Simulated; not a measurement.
A set of 12 reactions (group exchange), with CCSD(T)/CBS values in kJ/mol:

```
                                                                                                         reaction     ΔE
                                                    `F[SiH](F)[SiH3]` + `CNC(O)S` → `F[SiH]([SiH3])S` + `CNC(O)F`   64.7
                                                            `N[SiH](N)F` + `CNC(N)=S` → `CN[SiH](N)F` + `NC(N)=S`   17.8
                                                                    `ClC[SiH2]Br` + `C=C` → `C=C[SiH2]Br` + `CCl`  -13.2
                                      `[CH3][GeH]([F])[SH]` + `CC(C)(C)N` → `[CH3][GeH]([NH2])[SH]` + `CC(C)(C)F`   52.8
                                                                    `BC(F)F` + `FC[SiH3]` → `BC(F)[SiH3]` + `FCF`  -40.9
                                                                     `CB([SeH])[SeH]` + CH₄ → `CB(C)[SeH]` + H₂Se   72.6
                          `C[SiH](F)O[SiH2]O` + `[SiH3][CH2][InH2]` → `[CH3][InH][CH2][SiH3]` + `O[SiH2]O[SiH2]F`   28.5
                                                                            `ClCCCCl` + `CBO` → `OBCCCl` + `CCCl`    4.7
                                                                        `C[SiH](F)CO` + CH₄ → `CC[SiH](C)F` + H₂O  -62.9
`[SiH3][GeH2][GeH2][GeH3]` + `[GeH3][GeH2][GeH2][GeH3]` → `[GeH3][GeH2][GeH2][GeH2][GeH2][GeH3]` + `[SiH3][GeH3]`   -7.0
                                                            `B/C=N/C` + `CB([SiH3])S` → `BB([SiH3])S` + `C/C=N/C`   28.0
                                                           `BC(C)Cl` + `[CH3][GaH2]` → `[BH2][GaH][CH3]` + `CCCl`   24.7
```

Gas-phase electronic energies from the program, PBE0-D4/def2-TZVP geometries. CCSD(T)/CBS is the MP2 limit (def2-TZVPP, def2-QZVPP) plus CCSD(T) − MP2 in def2-TZVPP, frozen cores. This one scheme is used for every species. Double bonds are as drawn, so ΔE can hold a change between cis and trans. DFT in def2-TZVPP. B3LYP here is the variant with VWN-RPA as its local correlation; programs differ in this. Elements past krypton have def2 core potentials. For Br, Ga, Ge, In, Se outer-core shells are correlated without core-valence functions, which leaves a few kJ/mol of doubt a bond. Scalar relativity is left out up to krypton. One conformer a species, not always the lowest. Close contacts that the SMILES don't draw, and that count in the energies: Cl···B 2.13 Å in `BC(C)Cl`.

**Question.** Give the mean, mean absolute and largest difference (level minus CCSD(T)/CBS, kJ/mol) for: r2SCAN-D4, B3LYP-D4, ωB97X-V, B2PLYP, PBE0, B3LYP, HF/def2-TZVPP, SCS-MP2/def2-TZVPP, CCSD(T)/def2-TZVPP, HF/def2-QZVPP, SCS-MP2/def2-QZVPP, HF/CBS(def2), MP2/CBS(def2), CCSD/CBS(def2). (Estimate.)

**Answer.** The calculation gave: 
```tsv
level	mean	mean absolute	largest
r2SCAN-D4	0.1	5.6	-13.2
B3LYP-D4	0.2	3.6	12.9
ωB97X-V	-0.1	4.4	-11.6
B2PLYP	0.8	2.9	11.2
PBE0	-0.9	5.9	-16.3
B3LYP	0.3	5.7	18.0
HF/def2-TZVPP	-0.7	8.9	-16.1
SCS-MP2/def2-TZVPP	0.9	2.2	-3.7
CCSD(T)/def2-TZVPP	-0.2	1.5	-4.1
HF/def2-QZVPP	-0.3	8.5	15.7
SCS-MP2/def2-QZVPP	1.2	2.4	5.4
HF/CBS(def2)	-0.3	8.5	15.7
MP2/CBS(def2)	1.3	4.1	8.0
CCSD/CBS(def2)	-0.5	1.5	-5.6
```

The largest T1 diagnostic in the set is 0.016, for `NC(N)=S` (customary mark 0.02).

CCSD(T)/CBS is a level of theory with its own doubt, and the functionals carry their triple-zeta basis error, so these figures describe this set and don't rank the functionals.

Wall-clock times of runs on species here (3 to 20 atoms): PBE0-D4/def2-TZVPP single point (46 runs), 0.2 to 12 s each on 2 to 11 threads, plus one NVIDIA H100 GPU for 4 of the runs; r2SCAN-D4/def2-TZVPP single point (46 runs), 0.45 to 13 s each on 2 to 11 threads, plus one NVIDIA H100 GPU for 4 of the runs; wB97X-V/def2-TZVPP single point (46 runs), 0.5 to 20 s each on 2 to 11 threads, plus one NVIDIA H100 GPU for 4 of the runs; MP2/def2-QZVPP single point (39 runs), 3.9 to 42 s each on 2 to 11 threads, plus one NVIDIA H100 GPU for 5 of the runs; PBE0-D4/def2-TZVP relaxation (46 runs), 0.8 to 97 s each on 2 to 11 threads, plus one NVIDIA H100 GPU for 5 of the runs; PBE0-D4/def2-TZVP vibrational analysis (36 runs), 0.8 s to 5.1 min each on 2 to 4 threads, plus one NVIDIA H100 GPU for 2 of the runs. They ran on various AMD EPYC, Arm Neoverse and Intel Xeon processors (where recorded). Some hosts and some GPUs were shared, so the times are rough. The program was a development build.
